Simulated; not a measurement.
Reaction (silylene formation by 1,1-elimination): `[SiH3]C[SiH]1CO1` → `C[SiH]1CO1` + `[SiH2]`

Isolated molecules relaxed with PBE0-D4/def2-TZVP; ΔE leaves out vibrations. CCSD(T)/CBS adds triple-zeta CCSD(T) − MP2 to the extrapolated MP2 energy (def2 sets, frozen cores). This one scheme is used for every species. DFT in def2-TZVPP. B3LYP here is the variant with VWN-RPA as its local correlation; programs differ in this. Each species was taken in one conformer, which may not be the lowest.

```tsv
level	ΔE (eV)	difference from CCSD(T)/CBS
PBE-D4	2.50	0.02
PBE0-D4	2.59	0.11
B3LYP-D4	2.41	-0.07
ωB97X-V	2.57	0.09
ωB97M-V	2.43	-0.05
B2PLYP	2.40	-0.08
PBE	2.41	-0.07
r2SCAN	2.65	0.17
HF/def2-TZVPP	2.24	-0.24
SCS-MP2/def2-TZVPP	2.50	0.02
CCSD/def2-TZVPP	2.36	-0.12
CCSD(T)/def2-TZVPP	2.41	-0.07
MP2/def2-QZVPP	2.67	0.19
HF/CBS(def2)	2.25	-0.23
MP2/CBS(def2)	2.70	0.22
CCSD/CBS(def2)	2.43	-0.05
CCSD(T)/CBS	2.48	0
```

Largest T1 diagnostic among the species: 0.014.

From PBE to PBE0 (25 % exact exchange), in def2-TZVPP and without D4, ΔE moves by +0.10 eV. The D4 term adds +0.15 eV with B3LYP and +0.08 eV with PBE0; it sums over pairs of atoms, weighted by their polarisabilities, and B3LYP, whose exchange is more repulsive, gets the larger term. In def2-TZVPP, CCSD(T) changes the Hartree–Fock value by +0.17 eV (the triples alone add +0.05 eV) and MP2 changes it by +0.38 eV.

CCSD(T)/CBS has its own doubt, a few kJ/mol and more with outer-core shells, so smaller differences from it don't rank the levels.

Wall-clock times of runs on species here (3 to 13 atoms): CCSD(T)/def2-QZVPP single point, 2.1 s on 2 threads; B3LYP-D4/def2-TZVPP single point (3 runs), 0.3 to 6.5 s each on 2 to 4 threads; PBE0-D4/def2-TZVP relaxation (3 runs), 1.3 to 47 s each on 2 to 4 threads; CCSD(T)/def2-TZVPP single point (3 runs), 0.35 s to 4.2 min each on 2 to 4 threads. They ran on Arm Neoverse V1 or Arm Neoverse V2 (where recorded). Some hosts were shared, so the times are rough. The program was a development build.
